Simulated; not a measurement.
Reactions of `CNCF`.

Calculated with an electronic-structure code (gas phase, PBE0-D4/def2-TZVP geometries, no zero-point term in ΔE). CCSD(T)/CBS adds triple-zeta CCSD(T) − MP2 to the extrapolated MP2 energy (def2 sets, frozen cores). This one scheme is used for every species, atoms too. Functionals use def2-TZVPP. Open shells (•) are unrestricted, without spin–orbit coupling. Spin–orbit coupling would lower the free atoms: a little for C, F. Each species was taken in one conformer, which may not be the lowest.

```csv
reaction,CCSD(T)/CBS(def2) (kJ/mol)
`CNCF` + `CCCO` → `CCCOCF` + CH₃NH₂,16
`CNCF` → `[CH]F` + CH₃NH₂,382
`CNCF` + `CC1=CC1` → `CC1=CC1C` + `NCF`,-38
`CNCF` → `CC(N)F`,-50
`CNCF` → 2 C• + F• + 6 H• + N•,3709
`CNCF` + `NCS` → `CNCS` + `NCF`,-3
`CNCF` + `[OH][AlH][OH]` → `[OH][AlH][O]CF` + CH₃NH₂,?
`CNCF` + H₂S → `CNCS` + H–F,1
`CNCF` → `[CH2]F`• + `C[NH]`•,?
`CNCF` → `[CH2]` (triplet) + `NCF`,?
```

Problem. Fill in the missing values. (Best estimate.)

Solution. Computed: `CNCF` + `[OH][AlH][OH]` → `[OH][AlH][O]CF` + CH₃NH₂: +25.6 kJ/mol; `CNCF` → `[CH2]F`• + `C[NH]`•: +414.3 kJ/mol; `CNCF` → `[CH2]` (triplet) + `NCF`: +405.4 kJ/mol.

Largest T1 diagnostic: 0.018, for `[CH]F`.

Wall-clock times of runs on species here: PBE0-D4/def2-TZVP vibrational analysis (16 runs), 1.2 s to 2.5 min each. They ran on 2 to 4 threads of various AMD EPYC, Arm Neoverse and Intel Xeon processors (where recorded). Some shared hosts; development build.
